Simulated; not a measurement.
Ra III, configuration [Hg] 6p5 7f1 (not the ground configuration).

All-electron calculation, scalar-relativistic Kohn-Sham, PBEsol, spin-unpolarised, spherical densities, finite nucleus; Fermi nuclear charge, rms radius 5.7211 fm. Program: a radial shooting solver on a logarithmic mesh with Libxc functionals.

Energy parts (Ry):
part                        energy
total                  -49910.0409
kinetic                 57631.7437
electron-nucleus      -125349.7169
Hartree                 18666.3433
exchange-correlation     -858.4111

Orbitals (lengths in bohr, moments of r in powers of bohr; <r^-3> diverges for s and p1/2):
orbital  occ.  eigenvalue (Ry)  <r^-3>      <r^2>
1s          2        -7651.768       -  0.0002965
2s          2        -1407.725       -   0.004455
2p          6        -1187.226   39390   0.003897
3s          2        -350.3901       -    0.02855
3p          6        -288.4110    9388    0.03013
3d         10        -230.7310    1084    0.02502
4s          2        -87.12163       -     0.1335
4p          6        -66.82928    2407     0.1544
4d         10        -45.10238   250.5     0.1701
4f         14        -21.61357   54.34     0.1772
5s          2        -19.36753       -     0.5982
5p          6        -13.29591   528.4     0.7645
5d         10         -6.64437   42.55      1.124
6s          2         -4.06509       -      3.022
6p          5         -2.64774   83.72      4.455
7f          1         -0.29490  0.1608      137.8

The highest occupied level is 7f at -4.012 eV. The electron density at the nucleus is 4.841e+06 e/bohr^3 (large components only).

Run time: the run behind this needed 0.23 s on one thread (processor not recorded).
